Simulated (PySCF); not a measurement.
Species: Ga(NHMe2)2H3, C4H17GaN2.
SMILES: `[H][Ga]([H])([H])(<-[NH](C)C)<-[NH](C)C`

The closed-shell ground state was solved at several levels (PySCF, density fitting, gas phase). Isolated species at its PBE0-D3(BJ)/def2-SVP geometry, gas phase. Relativistic effects, spin–orbit coupling among them, are left out although an element past zinc is present.

| level | basis functions | total energy (Eh) | HOMO (eV) | LUMO (eV) | gap (eV) | dipole (D) |
| --- | --- | --- | --- | --- | --- | --- |
| PBE0/pcSseg-1 (pcSseg-2 on Ga) | 250 | -2196.4161 | -6.66 | 1.08 | 7.74 | 0.05 |
| PBE/pcSseg-1 (pcSseg-2 on Ga) | 250 | -2196.3391 | -5.34 | 0.25 | 5.59 | 0.05 |
| B3LYP/pcSseg-1 (pcSseg-2 on Ga) | 250 | -2197.0763 | -6.46 | 0.80 | 7.26 | 0.05 |
| PBE/pcJ-1 (pcSseg-1 on Ga) | 373 | -2196.1544 | -5.36 | 0.38 | 5.74 | 0.07 |

Question: Estimate the row for B3LYP/def2-SVPD, a basis of 294 functions; the other rows only guide the guess.

Answer: Total energy -2196.6312 Eh, HOMO -6.49 eV, LUMO 0.09 eV, gap 6.58 eV, dipole 0.09 D.

Question: Over all these levels, which gives the widest orbital gap and which the narrowest?

Answer: PBE0/pcSseg-1 (pcSseg-2 on Ga) (global hybrid, 25 % exact exchange) has the widest, 7.74 eV, and PBE/pcSseg-1 (pcSseg-2 on Ga) (GGA) the narrowest, 5.59 eV. The two share the basis. From the narrowest to the widest the HOMO moves by -1.32 eV and the LUMO by +0.83 eV.

Question: In the pcSseg-1 (pcSseg-2 on Ga) basis, how does the gap go with the fixed share of exact exchange?

Answer: PBE (0 %) 5.59 eV; B3LYP (20 %) 7.26 eV; PBE0 (25 %) 7.74 eV. Each rise in the share widens the gap here.

Question: How far do the dipole and the HOMO energy spread over the levels?

Answer: The dipole runs from 0.05 to 0.09 D (mean 0.06 D) and the HOMO from -6.66 to -5.34 eV.

Wall-clock times with 24 atoms in the input: B3LYP/pcSseg-1 Ga:pcSseg-2 NMR shielding, 31 s; PBE/pcSseg-1 Ga:pcSseg-2 NMR shielding, 36 s; PBE0/pcSseg-1 Ga:pcSseg-2 NMR shielding, 40 s; PBE/pcJ-1 Ga:pcSseg-1 indirect spin-spin coupling, 59 s; TDDFT B3LYP/def2-SVPD, 64 s. They ran on 2 threads of Intel Xeon Platinum 8488C. Each time covers all that its run computed. The hosts were shared, so the times are rough.
